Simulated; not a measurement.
The gradient vanishes at this geometry of PH4.

```xyz
5

P      0.0000     0.0000     0.0000
H      1.3750     0.0000     0.4350
H      0.0000     1.3750    -0.4350
H     -1.3750     0.0000     0.4350
H      0.0000    -1.3750    -0.4350
```
Charge 0, spin multiplicity 2.

Q: Is this stationary point a minimum or a saddle point for PBE/def2-TZVP, unrestricted as run? Give the evidence from the Hessian.

A: First-order saddle, 975i cm⁻¹. Harmonic wavenumbers (cm⁻¹): 975i, 939, 1054, 1054, 1373, 2001 (the lowest ones). The lowest imaginary mode moves mainly H2, H3, H4, H5. Stepping along it and relaxing lowers the energy by 52.1 kJ/mol: the bonds are kept, in a shape that is four-coordinate with largest angles of 172° and 99° (that point against this one: H–P 1.42/1.54 against 1.44 Å; sorted bond angles differing by up to 46°), and the point group is then C2v (minimum). At the final point <S²> = 0.76.
